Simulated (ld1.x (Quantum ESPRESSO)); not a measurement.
**LDA (PZ) PAW dataset for plutonium (Pu), scalar-relativistic all-electron reference.**

The input file (ld1.x (Quantum ESPRESSO) 7.5):

```
&input
   title='Pu', zed=94., rel=1, dft='PZ', iswitch=3,
   config='[Rn] 5f6 6d0 7s0 7p0',
   nld=4, rlderiv=3.50, eminld=-7.0, emaxld=5.0, deld=0.02
 /
 &inputp
   pseudotype=3, lpaw=.true., tm=.true., lloc=-1, rcloc=1.95,
   nlcc=.false.,
   which_augfun='PSQ', rmatch_augfun_nc=.true.,
   file_pseudopw='Pu.UPF', file_wfcaegen='ae.wfc', file_wfcncgen='nc.wfc', file_beta='beta', file_chi='chi', file_wfcusgen='us.wfc'
 /
8
6S  1  0   2.00   0.00  2.20  2.45  0.0
7S  2  0   0.00   0.00  2.20  2.45  0.0
6P  2  1   6.00   0.00  2.75  3.20  0.0
7P  3  1   0.00   0.00  2.75  3.20  0.0
6D  3  2   0.00   0.00  2.40  2.80  0.0
6D  3  2   0.00  -0.25  2.40  2.80  0.0
5F  4  3   6.00   0.00  1.20  1.30  0.0
5F  4  3   0.00   1.30  1.20  1.30  0.0
 &test
   configts(1)='5f6 6s2 6p6 6d0 7s0 7p0'
 /
```

Command:

```bash
ld1.x < Pu.in > Pu.out
```

The program printed (shortened: banner, matrices, multipoles, cross overlaps and the repeated all-electron block are left out):

```
Program LD1 v.7.5
     --------------------------- All-electron run ----------------------------

     Pu
     scalar relativistic calculation

     atomic number is 94.00
     dft =PZ   lsd =0 sic =0 latt =0  beta=0.20 tr2=1.0E-14
     Exchange-correlation= PZ
                           (   1   1   0   0   0   0   0)
     mesh =1293 r(mesh) = 100.15362 a.u. xmin = -7.00 dx = 0.01250
     1 Ry =  13.60569312 eV, c = 137.03599908

     n l     nl                  e(Ry)          e(Ha)          e(eV)
     1 0     1S 1( 2.00)     -8991.3494     -4495.6747   -122333.5411
     2 0     2S 1( 2.00)     -1695.8292      -847.9146    -23072.9321
     2 1     2P 1( 6.00)     -1397.4535      -698.7268    -19013.3238
     3 0     3S 1( 2.00)      -431.7465      -215.8732     -5874.2100
     3 1     3P 1( 6.00)      -349.4270      -174.7135     -4754.1964
     4 0     4S 1( 2.00)      -111.9714       -55.9857     -1523.4485
     4 1     4P 1( 6.00)       -85.1213       -42.5607     -1158.1343
     3 2     3D 1(10.00)      -280.6019      -140.3010     -3817.7835
     5 0     5S 1( 2.00)       -25.7823       -12.8912      -350.7863
     5 1     5P 1( 6.00)       -17.3650        -8.6825      -236.2624
     4 2     4D 1(10.00)       -59.0114       -29.5057      -802.8905
     6 0     6S 1( 2.00)        -4.6112        -2.3056       -62.7382
     5 2     5D 1(10.00)        -8.7699        -4.3849      -119.3202
     4 3     4F 1(14.00)       -31.6113       -15.8056      -430.0935
     6 1     6P 1( 6.00)        -2.6443        -1.3221       -35.9771
     5 3     5F 1( 6.00)        -1.1355        -0.5677       -15.4491
     6 2     6D 1( 0.00)        -0.9814        -0.4907       -13.3526
     7 0     7S 1( 0.00)        -1.0829        -0.5414       -14.7334
     7 1     7P 1( 0.00)        -0.7072        -0.3536        -9.6218

     final scf error:  6.1E-15 reached in  27 iterations

     Etot =  -59111.549926 Ry,  -29555.774963 Ha, -804253.608311 eV

     Ekin =   70268.102159 Ry,   35134.051079 Ha,  956046.234305 eV
     Encl = -150283.606215 Ry,  -75141.803107 Ha,-2044712.627577 eV
     Eh   =   21856.187311 Ry,   10928.093655 Ha,  297368.577389 eV
     Exc  =    -952.233180 Ry,    -476.116590 Ha,  -12955.792429 eV

     normalization and overlap integrals

     s(1S/1S) =  1.000000  <r> =   0.0132  <r2> =    0.0002  r(max) =   0.0078
     s(2S/2S) =  1.000000  <r> =   0.0554  <r2> =    0.0037  r(max) =   0.0465
     s(2P/2P) =  1.000000  <r> =   0.0520  <r2> =    0.0033  r(max) =   0.0400
     s(3S/3S) =  1.000000  <r> =   0.1431  <r2> =    0.0235  r(max) =   0.1329
     s(3P/3P) =  1.000000  <r> =   0.1480  <r2> =    0.0254  r(max) =   0.1362
     s(4S/4S) =  1.000000  <r> =   0.3093  <r2> =    0.1079  r(max) =   0.2957
     s(4P/4P) =  1.000000  <r> =   0.3343  <r2> =    0.1268  r(max) =   0.3148
     s(3D/3D) =  1.000000  <r> =   0.1347  <r2> =    0.0212  r(max) =   0.1115
     s(5S/5S) =  1.000000  <r> =   0.6386  <r2> =    0.4558  r(max) =   0.6106
     s(5P/5P) =  1.000000  <r> =   0.7208  <r2> =    0.5832  r(max) =   0.6748
     s(4D/4D) =  1.000000  <r> =   0.3464  <r2> =    0.1380  r(max) =   0.3188
     s(6S/6S) =  1.000000  <r> =   1.4145  <r2> =    2.2363  r(max) =   1.2927
     s(5D/5D) =  1.000000  <r> =   0.8437  <r2> =    0.8088  r(max) =   0.7647
     s(4F/4F) =  1.000000  <r> =   0.3405  <r2> =    0.1354  r(max) =   0.2744
     s(6P/6P) =  1.000000  <r> =   1.7639  <r2> =    3.5004  r(max) =   1.5593
     s(5F/5F) =  1.000000  <r> =   1.3835  <r2> =    2.3880  r(max) =   0.9942
     s(6D/6D) =  1.000000  <r> =   2.7539  <r2> =    8.6912  r(max) =   2.2687
     s(7S/7S) =  1.000000  <r> =   3.4352  <r2> =   13.1352  r(max) =   3.1009
     s(7P/7P) =  1.000000  <r> =   4.4420  <r2> =   22.0341  r(max) =   4.0318

     ------------------------ End of All-electron run ------------------------

     --------------------- Generating PAW atomic setup --------------------

      Generating local potential from pseudized AE potential:
      Matching radius rcloc =   1.9500

      Local pseudo, rcloc= 1.928 Estimated cut-off energy=     6.45 Ry

      Computing core charge for PAW:

       r > 1.03 : true rho core
       r < 1.03 : rho core = a sin(br)/r    a=  28.65  b=   2.57

      Integrated core pseudo-charge :  15.20
      Wfc-us  6S rcutus= 2.476  Estimated cut-off energy=     9.32 Ry
      Wfc-us  7S rcutus= 2.476  Estimated cut-off energy=    18.99 Ry
      Wfc-us  6P rcutus= 3.179  Estimated cut-off energy=     8.75 Ry
      Wfc-us  7P rcutus= 3.179  Estimated cut-off energy=    16.49 Ry
      Wfc-us  6D rcutus= 2.806  Estimated cut-off energy=    14.49 Ry
      Wfc-us  6D rcutus= 2.806  Estimated cut-off energy=    17.20 Ry
      Wfc-us  5F rcutus= 1.293  Estimated cut-off energy=    93.01 Ry
      Wfc-us  5F rcutus= 1.293  Estimated cut-off energy=   103.85 Ry

     Required augmentation: PSQ   radius:    3.200000

     Q pseudized with Bessel functions
     Expected ecutrho=     403.2770 due to l1=  3   l2=  3

     Estimated PAW energy =-1069.261432 Ryd

     ------------------- End of pseudopotential generation -------------------

     Computing logarithmic derivative in   3.49200
     Computing logarithmic derivative in   3.49200
     Computing the partial wave expansion
     R is outside the sphere for l=    0 j= 0.00
     R is outside the sphere for l=    0 j= 0.00
     R is outside the sphere for l=    1 j= 0.00
     R is outside the sphere for l=    1 j= 0.00
     R is outside the sphere for l=    2 j= 0.00
     R is outside the sphere for l=    2 j= 0.00
     R is outside the sphere for l=    3 j= 0.00
     R is outside the sphere for l=    3 j= 0.00

     ---------------------- Testing the pseudopotential ----------------------

     Pu
     scalar relativistic calculation

     atomic number is 94.00   valence charge is 16.00
     dft = SLA  PZ   NOGX NOGC   lsd =0 sic =0 latt =0  beta=0.20 tr2=1.0E-14
     mesh =1293 r(mesh) = 100.15362 xmin = -7.00 dx = 0.01250

     n l     nl             e AE (Ry)        e PS (Ry)    De AE-PS (Ry)
     4 3     5F   1( 6.00)       -1.13549       -1.13549       -0.00000
     1 0     6S   1( 2.00)       -4.61118       -4.61117       -0.00000
     2 1     6P   1( 6.00)       -2.64427       -2.64427       -0.00000
     3 2     6D   1( 0.00)       -0.98139       -0.98140        0.00000
     2 0     7S   1( 0.00)       -1.08289       -1.08289        0.00000
     3 1     7P   1( 0.00)       -0.70719       -0.70719       -0.00000

     eps = 2.0E-18  iter =  4

     Etot =  -59111.549926 Ry,  -29555.774963 Ha, -804253.608311 eV
     Etotps = -1069.261430 Ry,    -534.630715 Ha,  -14548.042879 eV

     Ekin =     296.890537 Ry,     148.445268 Ha,    4039.401537 eV
     Encl =    -527.993297 Ry,    -263.996648 Ha,   -7183.714768 eV
     Ehrt =     114.074511 Ry,      57.037255 Ha,    1552.062786 eV
     Ecxc =    -952.233180 Ry,    -476.116590 Ha,  -12955.792435 eV

     ---------------------- End of pseudopotential test ----------------------
```

The ghost test of this file was not conclusive. Its overlap operator is not positive definite in a basis up to 400 Ry (lowest eigenvalue p -0.25), so the file is unfit for use: the generalised eigenproblem breaks down once the basis is large enough, and its test numbers describe a broken file.

Generation and configuration tests took about 2.2 s on one core of a shared server CPU.
